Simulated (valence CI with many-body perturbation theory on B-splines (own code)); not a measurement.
E1 transitions of Fm XX

Calculated by valence CI with perturbative core correlation (CI+MBPT): three valence electrons over a frozen Dirac-Fock core [Xe] 4f14 5d10, radial functions for each j: 7 s, 7 p, 7 d, 7 f, 4 g, 2 h, with the one-electron correlation potential Σ1, the two-electron term Σ2, the three-electron term Σ3, Breit, model QED; selected CI, second order for the rest, scaled by the run's own slope (own B-spline code, finite nucleus).

No measured spectrum was set against this ion. As an estimate, terms of the open shell hold to a few per cent of their energy, and close levels can change places; configurations with another count of f electrons can be misplaced by thousands of cm⁻¹. Excitations out of the core, of the other parity, are not computed and may begin above about 115 eV (a cautious bound); beyond it only levels of the ground parity were kept, without lifetimes.

Lines 201 to 250 of 533 in falling wavelength, among levels below 925110 cm⁻¹, chosen from the strongest by gf and those to the six lowest levels. Wavelengths and rates use the calculated energies, so an error of 4000 cm⁻¹ moves a line at 19.73 nm by 0.79 % and its rate by three times that or more. Electric multipoles are in the length gauge, E1 and E2 with the static RPA response of the core. Weak lines are less certain than strong ones. Lines between different terms over intervals too small for the method are left out, as are lines whose strength nearly cancels. Where a level lies close to another of its J and parity, the split of strength between their lines is uncertain.

Levels are named by their leading jj configuration (3d3/2^4 stands for four electrons in 3d with j = 3/2), which in mixed levels can hold well under half, so a name can repeat and another be missing. Letters in brackets count levels of one name in rising energy.

| λ vac (nm) | Upper | Lower | A (s⁻¹) | S (a.u.) with core polarisation | S without |
| --- | --- | --- | --- | --- | --- |
| 19.73 | (5f7/2 6s 6p3/2) J=7/2 [a] | (5f7/2 6s^2) J=7/2 | 1.85e+09 | 5.60e-02 | 7.99e-02 |
| 19.73 | (5f5/2 5f7/2 6p3/2) J=9/2 [c] | (5f7/2^2 6s) J=9/2 | 1.92e+09 | 7.29e-02 | 1.04e-01 |
| 19.73 | (5f5/2 5f7/2 6p3/2) J=11/2 [c] | (5f7/2^2 6s) J=13/2 | 1.51e+09 | 6.88e-02 | 9.81e-02 |
| 19.72 | (5f5/2 5f7/2 6p3/2) J=11/2 [b] | (5f5/2 5f7/2 6s) J=11/2 [b] | 1.55e+09 | 7.04e-02 | 1.01e-01 |
| 19.68 | (5f5/2 5f7/2 6p3/2) J=13/2 [b] | (5f7/2^2 6s) J=13/2 | 5.31e+09 | 2.80e-01 | 3.99e-01 |
| 19.66 | (5f5/2 5f7/2 6p3/2) J=5/2 [b] | (5f5/2 5f7/2 6s) J=3/2 [b] | 5.33e+09 | 1.20e-01 | 1.71e-01 |
| 19.63 | (5f5/2 6s 6p3/2) J=3/2 [a] | (5f5/2 6s^2) J=5/2 | 1.72e+09 | 2.57e-02 | 3.71e-02 |
| 19.60 | (5f5/2 5f7/2 6p3/2) J=7/2 [b] | (5f5/2 5f7/2 6s) J=5/2 [b] | 1.49e+10 | 4.44e-01 | 6.30e-01 |
| 19.60 | (5f7/2^2 6p3/2) J=9/2 [a] | (5f7/2^2 6s) J=11/2 | 7.10e+09 | 2.64e-01 | 3.76e-01 |
| 19.60 | (5f7/2 6s 6p3/2) J=9/2 [a] | (5f7/2 6s^2) J=7/2 | 1.69e+09 | 6.29e-02 | 8.90e-02 |
| 19.59 | (5f5/2^2 6p3/2) J=7/2 [a] | (5f5/2^2 6s) J=5/2 | 1.07e+10 | 3.19e-01 | 4.52e-01 |
| 19.58 | (5f5/2 5f7/2 6p3/2) J=7/2 [d] | (5f7/2^2 6s) J=7/2 | 2.25e+09 | 6.67e-02 | 9.53e-02 |
| 19.58 | (5f5/2 5f7/2 6p3/2) J=11/2 [a] | (5f5/2 5f7/2 6s) J=13/2 | 1.44e+09 | 6.41e-02 | 9.18e-02 |
| 19.57 | (5f5/2 6p1/2 6p3/2) J=9/2 | (5f7/2 6s 6p1/2) J=9/2 | 2.11e+09 | 7.81e-02 | 1.13e-01 |
| 19.57 | (5f5/2 5f7/2 6p3/2) J=5/2 [a] | (5f5/2 5f7/2 6s) J=5/2 [b] | 6.64e+09 | 1.47e-01 | 2.09e-01 |
| 19.57 | (5f5/2^2 6p3/2) J=11/2 | (5f5/2 5f7/2 6s) J=11/2 [a] | 5.80e+09 | 2.57e-01 | 3.68e-01 |
| 19.55 | (5f7/2^2 6p3/2) J=9/2 [a] | (5f7/2^2 6s) J=7/2 | 1.01e+10 | 3.70e-01 | 5.25e-01 |
| 19.53 | (5f5/2 5f7/2 6p3/2) J=1/2 [a] | (5f5/2 5f7/2 6s) J=3/2 [b] | 1.22e+10 | 9.00e-02 | 1.28e-01 |
| 19.48 | (5f5/2 5f7/2 6p3/2) J=9/2 [a] | (5f5/2 5f7/2 6s) J=9/2 [b] | 2.34e+10 | 8.54e-01 | 1.21e+00 |
| 19.46 | (5f7/2^2 6p3/2) J=13/2 | (5f7/2^2 6s) J=11/2 | 2.66e+10 | 1.35e+00 | 1.91e+00 |
| 19.43 | (5f5/2 5f7/2 6p3/2) J=13/2 [a] | (5f5/2 5f7/2 6s) J=13/2 | 7.48e+09 | 3.80e-01 | 5.43e-01 |
| 19.40 | (5f5/2 5f7/2 6p3/2) J=3/2 [c] | (5f5/2 5f7/2 6s) J=1/2 | 8.16e+09 | 1.18e-01 | 1.66e-01 |
| 19.38 | (5f5/2 5f7/2 6p3/2) J=5/2 [d] | (5f7/2^2 6s) J=5/2 | 3.35e+09 | 7.22e-02 | 1.02e-01 |
| 19.36 | (5f5/2^2 6p3/2) J=7/2 [b] | (5f5/2 5f7/2 6s) J=7/2 [a] | 3.73e+09 | 1.07e-01 | 1.53e-01 |
| 19.35 | (5f7/2^2 6p3/2) J=11/2 [a] | (5f7/2^2 6s) J=11/2 | 2.54e+09 | 1.09e-01 | 1.55e-01 |
| 19.33 | (5f7/2^2 6p3/2) J=5/2 [a] | (5f7/2^2 6s) J=7/2 | 2.75e+10 | 5.89e-01 | 8.40e-01 |
| 19.28 | (5f7/2^2 6p3/2) J=13/2 | (5f7/2^2 6s) J=13/2 | 3.65e+10 | 1.81e+00 | 2.58e+00 |
| 19.25 | (5f7/2^2 6p3/2) J=7/2 [a] | (5f7/2^2 6s) J=5/2 | 8.00e+09 | 2.25e-01 | 3.20e-01 |
| 19.25 | (5f5/2^2 6p3/2) J=7/2 [a] | (5f5/2^2 6s) J=9/2 | 1.19e+10 | 3.36e-01 | 4.80e-01 |
| 19.25 | (5f5/2 5f7/2 6p3/2) J=7/2 [a] | (5f5/2 5f7/2 6s) J=7/2 [b] | 1.39e+10 | 3.91e-01 | 5.55e-01 |
| 19.25 | (5f5/2 5f7/2 6p3/2) J=11/2 [c] | (5f5/2 5f7/2 6s) J=11/2 [b] | 3.51e+10 | 1.48e+00 | 2.11e+00 |
| 19.24 | (5f5/2 5f7/2 6p3/2) J=11/2 [b] | (5f5/2 5f7/2 6s) J=13/2 | 2.68e+09 | 1.13e-01 | 1.62e-01 |
| 19.24 | (5f5/2 5f7/2 6p3/2) J=1/2 [a] | (5f5/2 5f7/2 6s) J=3/2 [a] | 4.28e+10 | 3.01e-01 | 4.28e-01 |
| 19.24 | (5f5/2 6s 6p3/2) J=7/2 [b] | (5f7/2 6s^2) J=7/2 | 1.98e+09 | 5.56e-02 | 8.08e-02 |
| 19.23 | (5f5/2 5f7/2 6p3/2) J=3/2 [a] | (5f5/2 5f7/2 6s) J=5/2 [a] | 4.66e+10 | 6.55e-01 | 9.33e-01 |
| 19.23 | (5f5/2 5f7/2 6p3/2) J=3/2 [b] | (5f5/2 5f7/2 6s) J=3/2 [a] | 1.92e+10 | 2.70e-01 | 3.85e-01 |
| 19.23 | (5f5/2 5f7/2 6p3/2) J=7/2 [a] | (5f5/2 5f7/2 6s) J=5/2 [a] | 9.57e+09 | 2.68e-01 | 3.80e-01 |
| 19.21 | (5f5/2 5f7/2 6p3/2) J=7/2 [d] | (5f7/2^2 6s) J=9/2 | 2.50e+09 | 6.99e-02 | 1.00e-01 |
| 19.20 | (5f5/2 5f7/2 6p3/2) J=13/2 [b] | (5f5/2 5f7/2 6s) J=11/2 [b] | 2.88e+10 | 1.41e+00 | 1.98e+00 |
| 19.20 | (5f5/2 5f7/2 6p3/2) J=9/2 [a] | (5f5/2 5f7/2 6s) J=7/2 [a] | 1.71e+10 | 5.99e-01 | 8.49e-01 |
| 19.18 | (5f5/2 5f7/2 6p3/2) J=9/2 [a] | (5f5/2 5f7/2 6s) J=9/2 [a] | 7.25e+09 | 2.52e-01 | 3.59e-01 |
| 19.18 | (5f5/2^2 6p3/2) J=9/2 | (5f5/2^2 6s) J=9/2 | 3.61e+10 | 1.26e+00 | 1.79e+00 |
| 19.17 | (5f7/2^2 6p3/2) J=9/2 [a] | (5f7/2^2 6s) J=9/2 | 1.90e+10 | 6.62e-01 | 9.41e-01 |
| 19.17 | (5f5/2 5f7/2 6p3/2) J=7/2 [b] | (5f5/2 5f7/2 6s) J=7/2 [b] | 1.81e+10 | 5.04e-01 | 7.17e-01 |
| 19.16 | (5f5/2^2 6p3/2) J=5/2 [a] | (5f5/2^2 6s) J=5/2 | 3.80e+09 | 7.92e-02 | 1.13e-01 |
| 19.16 | (5f5/2 6p1/2 6p3/2) J=5/2 [a] | (5f5/2 6s 6p1/2) J=3/2 | 9.89e+09 | 2.06e-01 | 2.94e-01 |
| 19.15 | (5f5/2 5f7/2 6p3/2) J=11/2 [a] | (5f5/2 5f7/2 6s) J=9/2 [a] | 3.83e+10 | 1.60e+00 | 2.26e+00 |
| 19.15 | (5f5/2 5f7/2 6p3/2) J=3/2 [d] | (5f5/2 5f7/2 6s) J=1/2 | 2.60e+10 | 3.61e-01 | 5.12e-01 |
| 19.15 | (5f5/2 5f7/2 6p3/2) J=7/2 [a] | (5f5/2 5f7/2 6s) J=9/2 [b] | 9.87e+09 | 2.74e-01 | 3.91e-01 |
| 19.14 | (5f5/2 5f7/2 6p3/2) J=5/2 [a] | (5f5/2 5f7/2 6s) J=7/2 [b] | 2.47e+10 | 5.12e-01 | 7.31e-01 |

Timing: the run behind this took 1.9 min (wall time) on one thread of Intel Xeon at 2.3 GHz. The host was shared, so the time is rough.
